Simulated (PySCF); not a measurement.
Ga(F)(Cl)2(OH2) (Cl2FGaH2O), SMILES O.[F][Ga]([Cl])[Cl] (of its parts, which are bonded in the computed structure), neutral, multiplicity 1. The structure is a stationary point at B3LYP-D3(BJ)/def2-SVP. The structure was generated by enumeration; whether it is a known compound was not checked.

These are B3LYP-D3(BJ)/def2-SVP in PySCF values and carry that method's errors.

Harmonic wavenumbers (cm⁻¹): 103, 112, 124, 168, 179, 258, 346, 384, 446, 572, 652, 701, 1595, 3715, 3810. Rotational constants (GHz): 2.380, 1.580, 1.278; symmetry number 1.

Problem. Work out the zero-point energy and the ideal-gas rigid-rotor harmonic-oscillator thermochemistry at 298.15 K and 1 atm.

Solution. ZPE = ½ Σ hcν = ½ × 13166 cm⁻¹ = 18.82 kcal/mol. H − E(el) = 24.45 kcal/mol. Entropy in cal/(mol K): translation 41.43, rotation 28.59, vibration 20.32, total 90.35. G − E(el) = -2.49 kcal/mol. Cp = 26.61 cal/(mol K). Modes under 150 cm⁻¹ make the vibrational entropy uncertain.
